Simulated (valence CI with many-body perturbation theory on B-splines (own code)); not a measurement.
## Energy levels of At³⁺

Calculated by configuration interaction combined with many-body perturbation theory (CI+MBPT): four valence electrons over a frozen Dirac-Fock core [Xe] 4f14 5d10, a basis of 11 s, 11 p, 10 d, 8 f, 5 g, 2 h functions for each j, with the one-electron correlation potential Σ1, the two-electron term Σ2, the three-electron term Σ3, Breit, model QED; selected CI, second order for the rest, scaled by the run's own slope (own B-spline code, finite nucleus).

No measured spectrum was set against this ion. As an estimate, levels hold to about 250 cm⁻¹ or 0.2 % of their energy and the worst to 1 %, as in measured heavy ions of charge 2 to 7; those with d or f electrons hold less well. Among the levels kept, up to 390 cm⁻¹ of a level comes from second order outside the variational space, and about a tenth of that is noise between levels of different J, which matters for small intervals. The list stops below the first excitations out of the core.

Levels 46 to 62 of 62, with energies above the lowest level, (6s^2 6p1/2^2) J=0. "Leading %" is the weight of the configuration and term that name the level; weights of strongly mixed levels are sums over their largest components and can fall short. In the jj column 3d3/2^4 stands for four electrons in 3d with j = 3/2. Lifetimes count E1, E2, E3, M1 and M2 decay at the calculated energies, and are blank where another channel may lead or the interval is too uncertain; long ones can be off by a factor of two.

```tsv
No.	Configuration	Term	J	E (cm⁻¹)	Leading %	Leading jj	Lifetime	Second component
46	5f 6s2 6p	3D	2	217121	56	5f5/2 6s^2 6p3/2 (88 %)	3.04 ns	31 % 5f 6s2 6p 3F
47	6s2 6p 7p	3D	3	218707	87	6s^2 6p3/2 7p3/2 (87 %)	1.12 ns	5 % 5f 6s2 6p 3D
48	6s2 6p 7p	3S	1	219006	40	6s^2 6p3/2 7p3/2 (60 %)	1.35 ns	29 % 5f 6s2 6p 3D
49	5f 6s2 6p	3D	1	219533	66	5f5/2 6s^2 6p3/2 (66 %)	1.84 ns	16 % 6s2 6p 7p 3S
50	6s2 6p 8s	3P°	0	220216	97	6s^2 6p1/2 8s (97 %)	385 ps	
51	6s2 6p 8s	3P°	1	220567	65	6s^2 6p1/2 8s (97 %)	314 ps	31 % 6s2 6p 8s 1P°
52	6s2 6p 7p	3P	2	220619	50	6s^2 6p3/2 7p3/2 (86 %)	1.33 ns	37 % 6s2 6p 7p 1D
53	5f 6s2 6p	1G	4	221831	74	5f5/2 6s^2 6p3/2 (56 %)	5.37 ns	10 % 5f 6s2 6p 3G
54	6s2 6p 7d	3F°	2	222168	72	6s^2 6p1/2 7d3/2 (96 %)	679 ps	19 % 6s2 6p 7d 1D°
55	5f 6s2 6p	1D	2	223985	62	5f7/2 6s^2 6p3/2 (80 %)	1.88 ns	16 % 5f 6s2 6p 3D
56	6s2 6p 7d	3D°	1	224498	52	6s^2 6p1/2 7d3/2 (94 %)	243 ps	26 % 6s2 6p 7d 1P°
57	6s2 6p 7d	3P°	2	224562	44	6s^2 6p1/2 7d5/2 (96 %)	440 ps	35 % 6s2 6p 7d 3D°
58	6s2 6p 7d	3F°	3	224880	46	6s^2 6p1/2 7d5/2 (96 %)	444 ps	28 % 6s2 6p 7d 1F°
59	6s2 6p 7p	1S	0	226120	68	6s^2 6p3/2 7p3/2 (90 %)	1.41 ns	22 % 6s2 6p 7p 3P
60	6s 6p2 6d	5F	1	230437	62	6s 6p1/2^2 6d3/2 (76 %)	2.08 ns	17 % 6s 6p2 6d 3D
61	6s 6p2 6d	5F	2	232028	40	6s 6p1/2^2 6d3/2 (68 %)	1.17 ns	18 % 6s 6p2 6d 5D
62	6s2 6p 8p	3D	1	232719	65	6s^2 6p1/2 8p1/2 (91 %)	3.31 ns	22 % 6s2 6p 8p 1P
```

Where two levels of one J and parity lie close, their mixing, g and order are uncertain.

The calculation behind this took 4.4 min on one thread of Intel Xeon at 2.3 GHz. The host was shared with other jobs, which can slow a run.
